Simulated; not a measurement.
The same path of C2H2ClIOSi (8 atoms, charge 0, multiplicity 1) was run 3 times with different band settings. Lost on the way: Si6–H8. Made: O5–H8.

Method: RKS revPBE-D4/def2-SVP.

Relaxed end points:

```xyz
8
Properties=species:S:1:pos:R:3
Cl -2.303 -1.208 -0.286
C -0.793 -0.424 -0.102
C -0.132 0.454 -0.923
I -0.691 1.234 -2.793
O 1.076 0.841 -0.374
Si 0.689 -0.210 1.007
H 1.683 -1.321 1.141
H 0.563 0.578 2.274
```

```xyz
8
Properties=species:S:1:pos:R:3
Cl -2.053 -1.534 -0.610
C -0.718 -0.651 0.001
C -0.161 0.446 -0.554
I -0.666 1.612 -2.236
O 0.998 0.813 0.187
Si 0.377 -0.750 1.621
H 1.412 -1.725 1.013
H 0.903 1.733 0.522
```

Common settings: movable images 7; climbing image yes; optimiser quadratic models (default); start path through a guess of the saddle point; force threshold 0.05 eV/Å; end points relaxed.

| run | spring | iteration limit |
| --- | --- | --- |
| 1 | 5.0 eV/Å² | 51 |
| 2 | 0.5 eV/Å² | 60 |
| 3 | 0.1 eV/Å² | 60 |

(1) What does each run give, and how far can it be trusted?

Results:

(1) Run 1: converged after 9 iterations, highest image 2.303 eV above the first end. A vibrational analysis at the climbing image gives one clearly imaginary mode, 1315i cm⁻¹: a first-order saddle point.
Run 2: converged after 10 iterations, highest image 2.302 eV above the first end. Another band between the same ends (7 images) ends at a top of the same energy, where a vibrational analysis finds 1 clearly imaginary mode.
Run 3: converged after 8 iterations, highest image 2.303 eV above the first end. Another band between the same ends (7 images) ends at a top of the same energy, where a vibrational analysis finds 1 clearly imaginary mode.
The orbitals stay closed-shell, which can raise the energy where a bond breaks towards radicals; this wasn't checked here.

Wall times: revPBE-D4/def2-SVP relaxation (2 runs, 8 atoms), 52 to 56 s each; revPBE-D4/def2-SVP vibrational analysis, 2.1 min; revPBE-D4/def2-SVP path search (3 runs, 8 atoms), 4.5 to 5.5 min each. They ran on 2 threads of Arm Neoverse N1. Launch command: `dft run input.yaml --threads 2 --pin off --max-ram 3072MiB --backend cpu --events-out ev --progress --plain --runs-dir out`. This isn't a like-for-like benchmark. The hosts were shared, and the program was a development build.
